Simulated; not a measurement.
Molecular dynamics of FH$_{9}$O$_{3}$Si$_{3}$

The input (input.yaml):

```yaml
crystal:
  periodic: [false, false, false]
  atoms:
    - { symbol: Si, position_ang: [0.208938, 0.201417, 0.285357] }
    - { symbol: H, position_ang: [0.072053, 0.181814, 1.96562] }
    - { symbol: O, position_ang: [1.528096, -0.191714, -0.544958] }
    - { symbol: Si, position_ang: [2.238501, -1.458473, -1.321623] }
    - { symbol: H, position_ang: [1.379962, -1.947752, -2.412693] }
    - { symbol: H, position_ang: [3.51003, -0.976482, -1.882868] }
    - { symbol: H, position_ang: [2.508956, -2.553728, -0.37559] }
    - { symbol: O, position_ang: [-0.865277, 1.225352, -0.345999] }
    - { symbol: Si, position_ang: [-2.302071, 1.26718, -1.145082] }
    - { symbol: H, position_ang: [-3.35276, 0.659944, -0.305444] }
    - { symbol: H, position_ang: [-2.640686, 2.672393, -1.40901] }
    - { symbol: H, position_ang: [-2.214726, 0.527459, -2.414253] }
    - { symbol: O, position_ang: [-0.537983, -1.279047, 0.306698] }
    - { symbol: H, position_ang: [-1.267511, -1.416816, 0.893182] }
    - { symbol: F, position_ang: [1.144659, 1.625739, 1.064592] }
    - { symbol: H, position_ang: [0.624721, 0.983514, 1.868371] }
basis:
  gaussian: { orbitals: "6-31G*" }
hamiltonian:
  xc: hf
md:
  timestep: 0.5
  n_steps: 200
  ensemble: nve
  temperature: 100.0
  initial_velocities: maxwell_boltzmann
  seed: 7365
```

Command:

```bash
$ dft run input.yaml --threads 4 --pin off --max-ram 5120MiB --backend cpu --events-out ev --progress --plain --runs-dir out
```

It starts at the highest image of a converged band. Of that band: Neighbouring images differ by up to 3.6 eV, so the band resolves the path poorly. A vibrational analysis at the climbing image gives one clearly imaginary mode, 1638i cm⁻¹: a first-order saddle point.

Output, in part (one step line in 4, the closing report, with atoms numbered from 0):

```
md step     0: t =     0.00 fs  T =   100.0 K  F+E_penalty+E_count = -32548.90522436 eV  E_kin = 0.180964 eV  conserved = -32548.72426036 eV  (34 SCF iters)
md step     4: t =     2.00 fs  T =    81.4 K  F+E_penalty+E_count = -32548.87102687 eV  E_kin = 0.147364 eV  conserved = -32548.72366321 eV  (25 SCF iters)
md step     8: t =     4.00 fs  T =    70.0 K  F+E_penalty+E_count = -32548.85061465 eV  E_kin = 0.126720 eV  conserved = -32548.72389490 eV  (32 SCF iters)
md step    12: t =     6.00 fs  T =    66.7 K  F+E_penalty+E_count = -32548.84408312 eV  E_kin = 0.120735 eV  conserved = -32548.72334771 eV  (32 SCF iters)
md step    16: t =     8.00 fs  T =   111.5 K  F+E_penalty+E_count = -32548.92561232 eV  E_kin = 0.201765 eV  conserved = -32548.72384689 eV  (31 SCF iters)
md step    20: t =    10.00 fs  T =   189.8 K  F+E_penalty+E_count = -32549.06663778 eV  E_kin = 0.343414 eV  conserved = -32548.72322367 eV  (32 SCF iters)
md step    24: t =    12.00 fs  T =   366.0 K  F+E_penalty+E_count = -32549.38653493 eV  E_kin = 0.662386 eV  conserved = -32548.72414943 eV  (32 SCF iters)
md step    28: t =    14.00 fs  T =   564.5 K  F+E_penalty+E_count = -32549.74539007 eV  E_kin = 1.021602 eV  conserved = -32548.72378830 eV  (32 SCF iters)
md step    32: t =    16.00 fs  T =   776.0 K  F+E_penalty+E_count = -32550.12885831 eV  E_kin = 1.404269 eV  conserved = -32548.72458895 eV  (32 SCF iters)
md step    36: t =    18.00 fs  T =   955.7 K  F+E_penalty+E_count = -32550.45321766 eV  E_kin = 1.729554 eV  conserved = -32548.72366393 eV  (32 SCF iters)
md step    40: t =    20.00 fs  T =  1146.9 K  F+E_penalty+E_count = -32550.80042215 eV  E_kin = 2.075419 eV  conserved = -32548.72500298 eV  (32 SCF iters)
md step    44: t =    22.00 fs  T =  1270.0 K  F+E_penalty+E_count = -32551.02228841 eV  E_kin = 2.298228 eV  conserved = -32548.72406049 eV  (35 SCF iters)
md step    48: t =    24.00 fs  T =  1363.6 K  F+E_penalty+E_count = -32551.19273902 eV  E_kin = 2.467649 eV  conserved = -32548.72508998 eV  (32 SCF iters)
md step    52: t =    26.00 fs  T =  1387.3 K  F+E_penalty+E_count = -32551.23466607 eV  E_kin = 2.510543 eV  conserved = -32548.72412296 eV  (32 SCF iters)
md step    56: t =    28.00 fs  T =  1407.6 K  F+E_penalty+E_count = -32551.27142544 eV  E_kin = 2.547171 eV  conserved = -32548.72425412 eV  (32 SCF iters)
md step    60: t =    30.00 fs  T =  1441.0 K  F+E_penalty+E_count = -32551.33134492 eV  E_kin = 2.607620 eV  conserved = -32548.72372452 eV  (32 SCF iters)
md step    64: t =    32.00 fs  T =  1528.7 K  F+E_penalty+E_count = -32551.49051960 eV  E_kin = 2.766361 eV  conserved = -32548.72415873 eV  (32 SCF iters)
md step    68: t =    34.00 fs  T =  1620.4 K  F+E_penalty+E_count = -32551.65714492 eV  E_kin = 2.932375 eV  conserved = -32548.72476962 eV  (32 SCF iters)
md step    72: t =    36.00 fs  T =  1662.2 K  F+E_penalty+E_count = -32551.73246823 eV  E_kin = 3.007994 eV  conserved = -32548.72447383 eV  (31 SCF iters)
md step    76: t =    38.00 fs  T =  1663.1 K  F+E_penalty+E_count = -32551.73394499 eV  E_kin = 3.009681 eV  conserved = -32548.72426439 eV  (32 SCF iters)
md step    80: t =    40.00 fs  T =  1662.8 K  F+E_penalty+E_count = -32551.73304455 eV  E_kin = 3.008981 eV  conserved = -32548.72406392 eV  (32 SCF iters)
md step    84: t =    42.00 fs  T =  1668.3 K  F+E_penalty+E_count = -32551.74324040 eV  E_kin = 3.019066 eV  conserved = -32548.72417441 eV  (31 SCF iters)
md step    88: t =    44.00 fs  T =  1673.5 K  F+E_penalty+E_count = -32551.75288266 eV  E_kin = 3.028516 eV  conserved = -32548.72436651 eV  (35 SCF iters)
md step    92: t =    46.00 fs  T =  1663.4 K  F+E_penalty+E_count = -32551.73412590 eV  E_kin = 3.010196 eV  conserved = -32548.72392962 eV  (32 SCF iters)
md step    96: t =    48.00 fs  T =  1661.4 K  F+E_penalty+E_count = -32551.73126208 eV  E_kin = 3.006579 eV  conserved = -32548.72468278 eV  (32 SCF iters)
md step   100: t =    50.00 fs  T =  1635.8 K  F+E_penalty+E_count = -32551.68384120 eV  E_kin = 2.960194 eV  conserved = -32548.72364756 eV  (33 SCF iters)
md step   104: t =    52.00 fs  T =  1647.6 K  F+E_penalty+E_count = -32551.70617449 eV  E_kin = 2.981581 eV  conserved = -32548.72459316 eV  (32 SCF iters)
md step   108: t =    54.00 fs  T =  1645.7 K  F+E_penalty+E_count = -32551.70180747 eV  E_kin = 2.978128 eV  conserved = -32548.72367994 eV  (32 SCF iters)
md step   112: t =    56.00 fs  T =  1652.2 K  F+E_penalty+E_count = -32551.71489207 eV  E_kin = 2.989882 eV  conserved = -32548.72500963 eV  (33 SCF iters)
md step   116: t =    58.00 fs  T =  1595.6 K  F+E_penalty+E_count = -32551.61148019 eV  E_kin = 2.887426 eV  conserved = -32548.72405458 eV  (32 SCF iters)
md step   120: t =    60.00 fs  T =  1538.1 K  F+E_penalty+E_count = -32551.50798272 eV  E_kin = 2.783442 eV  conserved = -32548.72454029 eV  (32 SCF iters)
md step   124: t =    62.00 fs  T =  1472.0 K  F+E_penalty+E_count = -32551.38772821 eV  E_kin = 2.663809 eV  conserved = -32548.72391896 eV  (32 SCF iters)
md step   128: t =    64.00 fs  T =  1440.8 K  F+E_penalty+E_count = -32551.33140425 eV  E_kin = 2.607365 eV  conserved = -32548.72403960 eV  (33 SCF iters)
md step   132: t =    66.00 fs  T =  1446.0 K  F+E_penalty+E_count = -32551.34090443 eV  E_kin = 2.616726 eV  conserved = -32548.72417802 eV  (32 SCF iters)
md step   136: t =    68.00 fs  T =  1479.3 K  F+E_penalty+E_count = -32551.40107531 eV  E_kin = 2.676915 eV  conserved = -32548.72416048 eV  (32 SCF iters)
md step   140: t =    70.00 fs  T =  1508.8 K  F+E_penalty+E_count = -32551.45496914 eV  E_kin = 2.730471 eV  conserved = -32548.72449844 eV  (33 SCF iters)
md step   144: t =    72.00 fs  T =  1519.5 K  F+E_penalty+E_count = -32551.47384804 eV  E_kin = 2.749768 eV  conserved = -32548.72407970 eV  (32 SCF iters)
md step   148: t =    74.00 fs  T =  1537.5 K  F+E_penalty+E_count = -32551.50678980 eV  E_kin = 2.782358 eV  conserved = -32548.72443204 eV  (32 SCF iters)
md step   152: t =    76.00 fs  T =  1550.4 K  F+E_penalty+E_count = -32551.53007404 eV  E_kin = 2.805695 eV  conserved = -32548.72437933 eV  (32 SCF iters)
md step   156: t =    78.00 fs  T =  1540.7 K  F+E_penalty+E_count = -32551.51236078 eV  E_kin = 2.788128 eV  conserved = -32548.72423308 eV  (32 SCF iters)
md step   160: t =    80.00 fs  T =  1515.3 K  F+E_penalty+E_count = -32551.46651715 eV  E_kin = 2.742159 eV  conserved = -32548.72435779 eV  (32 SCF iters)
md step   164: t =    82.00 fs  T =  1480.7 K  F+E_penalty+E_count = -32551.40337687 eV  E_kin = 2.679470 eV  conserved = -32548.72390727 eV  (32 SCF iters)
md step   168: t =    84.00 fs  T =  1464.9 K  F+E_penalty+E_count = -32551.37563502 eV  E_kin = 2.650979 eV  conserved = -32548.72465619 eV  (32 SCF iters)
md step   172: t =    86.00 fs  T =  1434.2 K  F+E_penalty+E_count = -32551.31922396 eV  E_kin = 2.595476 eV  conserved = -32548.72374818 eV  (32 SCF iters)
md step   176: t =    88.00 fs  T =  1440.8 K  F+E_penalty+E_count = -32551.33166462 eV  E_kin = 2.607272 eV  conserved = -32548.72439248 eV  (32 SCF iters)
md step   180: t =    90.00 fs  T =  1466.1 K  F+E_penalty+E_count = -32551.37677581 eV  E_kin = 2.653039 eV  conserved = -32548.72373647 eV  (32 SCF iters)
md step   184: t =    92.00 fs  T =  1530.7 K  F+E_penalty+E_count = -32551.49473556 eV  E_kin = 2.770095 eV  conserved = -32548.72464064 eV  (32 SCF iters)
md step   188: t =    94.00 fs  T =  1565.4 K  F+E_penalty+E_count = -32551.55763433 eV  E_kin = 2.832826 eV  conserved = -32548.72480799 eV  (32 SCF iters)
md step   192: t =    96.00 fs  T =  1532.1 K  F+E_penalty+E_count = -32551.49748906 eV  E_kin = 2.772512 eV  conserved = -32548.72497744 eV  (32 SCF iters)
md step   196: t =    98.00 fs  T =  1427.7 K  F+E_penalty+E_count = -32551.30804356 eV  E_kin = 2.583604 eV  conserved = -32548.72443923 eV  (32 SCF iters)
md step   200: t =   100.00 fs  T =  1339.5 K  F+E_penalty+E_count = -32551.14728607 eV  E_kin = 2.424034 eV  conserved = -32548.72325166 eV  (32 SCF iters)
Total energy: -32551.14728607 eV, -1196.2325988028 hartree
Atom 0 at     0.332338     0.433132     0.158272 Å, force    -1.807303    -4.745495    -4.409674 eV/Å
Atom 1 at    -3.561003    -2.855155    10.553890 Å, force    -0.447041    -0.836831    -0.422017 eV/Å
Atom 2 at     1.229208    -0.221389    -0.940322 Å, force     4.370766    -2.412264    -1.162784 eV/Å
Atom 3 at     2.208721    -1.418527    -1.536853 Å, force     0.126745     1.874635    -0.193001 eV/Å
Atom 4 at     1.792998    -1.701126    -2.918131 Å, force    -0.180757    -0.367161     0.115039 eV/Å
Atom 5 at     3.583996    -0.845532    -1.662913 Å, force    -0.236370    -0.352931     0.209692 eV/Å
Atom 6 at     2.220797    -2.576345    -0.645860 Å, force    -0.067200    -0.296510     0.048602 eV/Å
Atom 7 at    -0.647267     0.947549    -0.933909 Å, force    -2.324038     1.835044     0.287936 eV/Å
Atom 8 at    -2.180309     1.256100    -1.253634 Å, force    -1.603155     1.077631    -0.341202 eV/Å
Atom 9 at    -3.127793     0.866700    -0.178377 Å, force     0.248582    -0.164133    -0.102897 eV/Å
Atom 10 at    -2.300818     2.728220    -1.382250 Å, force    -0.158736    -0.139896    -0.164953 eV/Å
Atom 11 at    -2.532321     0.586755    -2.506736 Å, force    -0.154935    -0.061205    -0.115806 eV/Å
Atom 12 at    -0.238268    -0.749981     1.034663 Å, force    -0.512695    -1.684612     2.129566 eV/Å
Atom 13 at     0.403437    -1.219687     1.576911 Å, force    -0.787223     0.347513    -0.348474 eV/Å
Atom 14 at     0.961816     1.404781     1.035914 Å, force     3.086309     5.089383     4.047961 eV/Å
Atom 15 at    -3.887503    -3.466330    10.245650 Å, force     0.447052     0.836833     0.422012 eV/Å
Dipole moment:     0.165639    -0.291743     0.238564 e Å
```

The run went to its last step. The conserved energy stayed within 0.071 meV per atom of its start (net change 0.063 meV per atom), so the integration is sound. The kinetic energy rose, since the run started high on the potential surface and went downhill. It ends in pieces (FH7O3Si3 + H2), so much of that is their flight and rotation, not heat. A run of 0.1 ps of so small a system gives no equilibrium averages. The orbitals stay closed-shell, which can raise the energy where a bond breaks towards radicals; this wasn't checked here.

Between its relaxed ends the band would form Si1–F15, H2–H16 and break Si1–H2, F15–H16. These pairs go: Si1–F15 1.87 → 1.45 Å, H2–H16 0.98 → 0.76 Å, Si1–H2 1.69 → 11.58 Å, F15–H16 1.15 → 11.49 Å. In the last frame they stand as after the step (other bonds may differ from the relaxed reactants and products). It ends as FH7O3Si3 + H2. Pairs count as bonded within 1.25 times the sum of covalent radii (0.12 Å more for H–H).

Last frame:

```xyz
16
Properties=species:S:1:pos:R:3
Si 0.332 0.433 0.158
H -3.561 -2.855 10.554
O 1.229 -0.221 -0.940
Si 2.209 -1.419 -1.537
H 1.793 -1.701 -2.918
H 3.584 -0.846 -1.663
H 2.221 -2.576 -0.646
O -0.647 0.948 -0.934
Si -2.180 1.256 -1.254
H -3.128 0.867 -0.178
H -2.301 2.728 -1.382
H -2.532 0.587 -2.507
O -0.238 -0.750 1.035
H 0.403 -1.220 1.577
F 0.962 1.405 1.036
H -3.888 -3.466 10.246
```

The run took 9.4 min on 4 threads of Arm Neoverse N1, with other jobs on the host, peak memory 0.36 GiB.
